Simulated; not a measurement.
A set of 12 reactions (ligand exchange), with CCSD(T)/CBS values in kJ/mol:

| reaction | ΔE |
| --- | --- |
| `C=NC[SiH2]C` + `[BH2][AlH][OH]` → `[BH2][AlH][O][SiH2]C` + `C=NC` | -119.9 |
| `[SiH3][O][In]([Cl])[Cl]` + `C[O][AlH][SH]` → `C[O][AlH][S][SiH3]` + `[OH][In]([Cl])[Cl]` | 39.1 |
| `B[SiH2]N[SiH3]` + H₂S → `[SiH3]N[SiH2]S` + BH₃ | -89.4 |
| `B[CH](Cl)[GeH3]` + `BO` → `BOB` + `Cl[CH2][GeH3]` | -85.6 |
| `O=CB[SiH3]` + `N=C([SiH3])S` → `N=C([SiH3])S[SiH3]` + `BC=O` | -59.5 |
| `O[SiH](F)S[SiH2]Cl` + `O[SiH2]F` → `F[SiH2]O[SiH2]Cl` + `O[SiH](F)S` | -51.4 |
| `N[Si](N)([AlH2])[SiH3]` + `N[SiH2]F` → `F[SiH2][NH][AlH2]` + `N[SiH](N)[SiH3]` | -120.0 |
| `B[CH](Cl)[GeH3]` + `OC(F)(F)F` → `FC(F)(F)[O][GeH3]` + `BCCl` | -29.4 |
| `C[CH2][Cd][F]` + `O[SiH3]` → `[F][Cd][O][SiH3]` + `CC` | -35.2 |
| `OC[SiH2]F` + `O=CO` → `O=CO[SiH2]CO` + H–F | 43.9 |
| `N#C[SiH2]CF` + HI → `FC[SiH2]I` + `C#N` | -49.1 |
| `O[SiH](F)[SiH2]Br` + `N[SiH3]` → `O[SiH](F)N[SiH3]` + `[SiH3]Br` | -95.8 |

Program: an electronic-structure code. Geometries: PBE0-D4/def2-TZVP. ΔE: electronic, gas phase. CBS: MP2 limit from def2 TZ/QZ plus the TZ coupled-cluster correction, frozen cores. This one scheme is used for every species. Functionals use def2-TZVPP. B3LYP here is the variant with VWN-RPA as its local correlation; programs differ in this. def2 core potentials past Kr. For Br, Cd, Ge, I, In outer-core shells are correlated without core-valence functions, which leaves a few kJ/mol of doubt a bond. Scalar relativity is left out up to krypton. One conformer a species, not always the lowest.

Task: Give the mean, mean absolute and largest difference (level minus CCSD(T)/CBS, kJ/mol) for: r2SCAN-D4, B3LYP-D4, ωB97M-V, B2PLYP, r2SCAN, PBE0, B3LYP, HF/def2-TZVPP, CCSD/def2-TZVPP, CCSD(T)/def2-TZVPP, HF/def2-QZVPP, MP2/def2-QZVPP, MP2/CBS(def2), CCSD/CBS(def2). (An estimate is asked.)

Result: The calculation gave: 
| level | mean | mean absolute | largest |
| --- | --- | --- | --- |
| r2SCAN-D4 | 3.0 | 4.7 | 11.0 |
| B3LYP-D4 | 1.1 | 3.7 | -8.8 |
| ωB97M-V | -0.1 | 2.7 | 6.4 |
| B2PLYP | -0.7 | 4.8 | -10.2 |
| r2SCAN | 3.1 | 4.7 | 12.8 |
| PBE0 | 6.1 | 7.9 | 14.7 |
| B3LYP | 1.5 | 7.2 | 16.3 |
| HF/def2-TZVPP | -11.9 | 19.0 | -34.8 |
| CCSD/def2-TZVPP | -0.8 | 5.2 | 9.2 |
| CCSD(T)/def2-TZVPP | 0.7 | 2.6 | 8.9 |
| HF/def2-QZVPP | -12.8 | 20.3 | -36.5 |
| MP2/def2-QZVPP | -2.3 | 4.6 | -10.5 |
| MP2/CBS(def2) | -2.3 | 5.6 | -11.7 |
| CCSD/CBS(def2) | -1.5 | 2.8 | -4.7 |

The largest T1 diagnostic in the set is 0.021, for `BC=O` (customary mark 0.02).

CCSD(T)/CBS is a level of theory with its own doubt, and the functionals carry their triple-zeta basis error, so these figures describe this set and don't rank the functionals.

Wall-clock times of runs on species here (2 to 14 atoms): PBE0-D4/def2-TZVPP single point (47 runs), 0.15 to 6.5 s each on 2 to 4 threads, plus one NVIDIA H100 GPU for one of the runs; B97M-V/def2-TZVPP single point (37 runs), 0.45 to 14 s each on 2 to 4 threads; PBE0-D4/def2-TZVP relaxation (47 runs), 0.6 s to 2.4 min each on 2 to 4 threads, plus one NVIDIA H100 GPU for one of the runs; CCSD(T)/def2-TZVPP single point (47 runs), 0.25 s to 19 min each on 2 to 4 threads, plus one NVIDIA H100 GPU for one of the runs. They ran on various AMD EPYC, Arm Neoverse and Intel Xeon processors (where recorded). Some hosts and some GPUs were shared, and the program was a development build.
